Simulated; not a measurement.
The numbers below are computed, except where a source is named.
Ionisation ladder of bohrium, from Bh X to Bh XV. Each ion is in the ground configuration listed by NIST, and IE = E(next ion) - E(this ion). Code: a radial shooting solver on a logarithmic mesh with Libxc functionals. Model: Dirac Kohn-Sham, PBE, spin-unpolarised, spherical densities, point nucleus; open shells fill j = l - 1/2 first.

| species | configuration | E (hartree) | IE, Delta-SCF (eV) | -e(HOMO) (eV) | HOMO | <r> HOMO (bohr) | IE, NIST (eV) | kind | error (eV) |
|---|---|---|---|---|---|---|---|---|---|
| Bh X | [Rn] 5f12 | -41864.7484 | 178.91 | 158.23 | 6p3/2 | 1.26 | 178 | theory | +0.9 |
| Bh XI | [Rn] 5f11 | -41858.1736 | 203.94 | 178.04 | 6p3/2 | 1.24 | 198 | theory | +5.9 |
| Bh XII | [Rn] 5f10 | -41850.6790 | 229.73 | 198.42 | 6p3/2 | 1.21 | 228 | theory | +1.7 |
| Bh XIII | [Rn] 5f9 | -41842.2365 | 256.26 | 219.34 | 6p3/2 | 1.19 | 255 | theory | +1.3 |
| Bh XIV | [Rn] 5f8 | -41832.8192 | 283.49 | 240.77 | 6p3/2 | 1.17 | 281 | theory | +2.5 |
| Bh XV | [Rn] 5f7 | -41822.4013 | 311.39 | 262.71 | 6p3/2 | 1.15 | 318 | theory | -6.6 |

Reference values: NIST Atomic Spectra Database (exp. = measured, semi-emp. = semi-empirical, theory = theoretical value adopted there). The ionisation energy per charge of the ion left behind rises most, in proportion, at Bh XI ([Rn] 5f11), from 17.891 to 18.540 eV. Spin polarisation and multiplet splitting are left out, so open shells lie too high by an amount that depends on their filling.

Beside tabulated values, note that spin-unpolarised runs miss the spin-polarisation part of the exchange energy of open shells.

Cost: 7 timed runs behind this needed 0.2 to 3.6 s of wall time each (median 0.21 s), on one thread (processor not recorded).
